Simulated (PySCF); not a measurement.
**Broadened absorption spectrum of myrtenal**

Compound: myrtenal, C10H14O.
SMILES: `CC1(C)[C@@H]2CC=C(C=O)[C@H]1C2`

Method: PySCF 2.14.0, density-fitted response routines, TDDFT B3LYP/def2-SVPD, vertical, gas phase, core orbitals frozen in the response. One conformer (not necessarily the lowest) at the PBE0-D3(BJ)/def2-SVP geometry, without solvent, vibrations or thermal averaging.

Computed states:

```csv
state,E (eV),f
S1,3.70,0.0004
S2,5.04,0.150
S3,5.41,0.045
S4,5.76,0.018
S5,5.79,0.0039
S6,6.57,0.0073
S7,6.63,0.0074
S8,6.68,0.029
S9,6.83,0.082
S10,7.14,0.022
```

Broadening: Gaussians 0.5 eV wide at half height, area fixed by f = 4.319×10⁻⁹ ∫ε dν̃. The width is an assumption, not a result. The curve ends short of the highest state used, and states not computed would add to its high-energy end.

(1) Give the broadened spectrum and its maxima.

(2) Does any computed singlet lie in the visible range?

(3) On this curve, what absorbance would a 10⁻³ mol/L sample give at 266 nm over a 1 cm path?

(4) Coming from long wavelengths, where does ε first pass 100 L mol⁻¹ cm⁻¹?

Results:

(1) 
```json
{"E (eV)": "2.95", "ε (L mol⁻¹ cm⁻¹)": "0"}
{"E (eV)": "3.03", "ε (L mol⁻¹ cm⁻¹)": "0"}
{"E (eV)": "3.12", "ε (L mol⁻¹ cm⁻¹)": "0"}
{"E (eV)": "3.20", "ε (L mol⁻¹ cm⁻¹)": "1"}
{"E (eV)": "3.28", "ε (L mol⁻¹ cm⁻¹)": "3"}
{"E (eV)": "3.37", "ε (L mol⁻¹ cm⁻¹)": "6"}
{"E (eV)": "3.45", "ε (L mol⁻¹ cm⁻¹)": "10"}
{"E (eV)": "3.53", "ε (L mol⁻¹ cm⁻¹)": "14"}
{"E (eV)": "3.62", "ε (L mol⁻¹ cm⁻¹)": "19"}
{"E (eV)": "3.70", "ε (L mol⁻¹ cm⁻¹)": "20"}
{"E (eV)": "3.78", "ε (L mol⁻¹ cm⁻¹)": "19"}
{"E (eV)": "3.87", "ε (L mol⁻¹ cm⁻¹)": "15"}
{"E (eV)": "3.95", "ε (L mol⁻¹ cm⁻¹)": "10"}
{"E (eV)": "4.04", "ε (L mol⁻¹ cm⁻¹)": "6"}
{"E (eV)": "4.12", "ε (L mol⁻¹ cm⁻¹)": "3"}
{"E (eV)": "4.20", "ε (L mol⁻¹ cm⁻¹)": "4"}
{"E (eV)": "4.29", "ε (L mol⁻¹ cm⁻¹)": "15"}
{"E (eV)": "4.37", "ε (L mol⁻¹ cm⁻¹)": "52"}
{"E (eV)": "4.45", "ε (L mol⁻¹ cm⁻¹)": "160"}
{"E (eV)": "4.54", "ε (L mol⁻¹ cm⁻¹)": "481"}
{"E (eV)": "4.62", "ε (L mol⁻¹ cm⁻¹)": "1098"}
{"E (eV)": "4.70", "ε (L mol⁻¹ cm⁻¹)": "2178"}
{"E (eV)": "4.79", "ε (L mol⁻¹ cm⁻¹)": "3983"}
{"E (eV)": "4.87", "ε (L mol⁻¹ cm⁻¹)": "5880"}
{"E (eV)": "4.95", "ε (L mol⁻¹ cm⁻¹)": "7585"}
{"E (eV)": "5.04", "ε (L mol⁻¹ cm⁻¹)": "8667"}
{"E (eV)": "5.12", "ε (L mol⁻¹ cm⁻¹)": "8620"}
{"E (eV)": "5.20", "ε (L mol⁻¹ cm⁻¹)": "7777"}
{"E (eV)": "5.29", "ε (L mol⁻¹ cm⁻¹)": "6377"}
{"E (eV)": "5.37", "ε (L mol⁻¹ cm⁻¹)": "5146"}
{"E (eV)": "5.45", "ε (L mol⁻¹ cm⁻¹)": "4121"}
{"E (eV)": "5.54", "ε (L mol⁻¹ cm⁻¹)": "3239"}
{"E (eV)": "5.62", "ε (L mol⁻¹ cm⁻¹)": "2642"}
{"E (eV)": "5.70", "ε (L mol⁻¹ cm⁻¹)": "2160"}
{"E (eV)": "5.79", "ε (L mol⁻¹ cm⁻¹)": "1687"}
{"E (eV)": "5.87", "ε (L mol⁻¹ cm⁻¹)": "1291"}
{"E (eV)": "5.95", "ε (L mol⁻¹ cm⁻¹)": "922"}
{"E (eV)": "6.04", "ε (L mol⁻¹ cm⁻¹)": "591"}
{"E (eV)": "6.12", "ε (L mol⁻¹ cm⁻¹)": "433"}
{"E (eV)": "6.20", "ε (L mol⁻¹ cm⁻¹)": "464"}
{"E (eV)": "6.29", "ε (L mol⁻¹ cm⁻¹)": "801"}
{"E (eV)": "6.37", "ε (L mol⁻¹ cm⁻¹)": "1432"}
{"E (eV)": "6.45", "ε (L mol⁻¹ cm⁻¹)": "2396"}
{"E (eV)": "6.54", "ε (L mol⁻¹ cm⁻¹)": "3785"}
```

Maxima: 335 nm (3.70 eV), ε about 20, made up of S1 (100%); 244 nm (5.08 eV), ε about 8800, made up of S2 (92%) (ε in L mol⁻¹ cm⁻¹; maxima over ε = 5, shares over 10%). At its high-energy end, 6.54 eV, the curve is still rising (ε about 3800, from S6, S8 and S9).

(2) No computed singlet lies in the visible range (380 to 750 nm); the lowest, at 335 nm, stands 0.44 eV above its violet end (3.26 eV); a Tamm–Dancoff triplet lies at 386 nm, without intensity as long as spin–orbit coupling is left out.

(3) 266 nm is 4.661 eV, where ε is about 1600 L mol⁻¹ cm⁻¹, so A = ε c l ≈ 1.6 (Beer–Lambert, with the gas-phase spectrum and the assumed width).

(4) At about 281 nm (4.42 eV), 0.72 eV above S1.

The TDDFT B3LYP/def2-SVPD run behind this (25 atoms in its input) took 2.2 min (wall time) on one thread of Intel Xeon Platinum 8488C, with a peak memory of 1.5 GiB. The host was shared with other jobs.
